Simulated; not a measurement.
Values are calculated unless marked as measured or tabulated.
Q: These are the eigenvalues of the occupied orbitals of an atom or ion with whole-number occupations (hartree). Code: a radial shooting solver on a logarithmic mesh with Libxc functionals. Model: scalar-relativistic Kohn-Sham, PBE, spin-polarised, spherical densities, point nucleus.

1s up: -4869.600
1s down: -4869.596
2s up: -933.4082
2s down: -933.4050
2p up: -759.7905
2p down: -759.7860
3s up: -243.3276
3s down: -243.2900
3p up: -195.7844
3p down: -195.7444
3d up: -158.1636
3d down: -158.1317
4s up: -67.53369
4s down: -67.50723
4p up: -52.04984
4p down: -52.02707
4d up: -37.73337
4d down: -37.70795
4f up: -22.99075
4f down: -22.95254
5s up: -19.14106
5s down: -19.02191
5p up: -14.22932
5p down: -14.07888
5d up: -9.38111
5d down: -9.19922
6s up: -6.55938
6s down: -6.32381
6p up: -5.14398
5f up: -4.83723

Which element is it, and in what charge state? The configuration may be excited. Open shells, if any, are filled with parallel spins first.

A: Z = 97, berkelium, charge +9: Bk9+ in [Hg] 5f6 6p2. The list shows which subshells hold electrons but not how many an open one holds; the 1s level, -4869.6 hartree, gives Z - s = 98.7 by -(Z - s)^2/2, which with screening and relativity narrows Z to a few neighbours, and the depths of the outer levels then fix element, charge and occupations together.

Timing: the run behind this took 0.44 s (wall time) on one thread (processor not recorded).
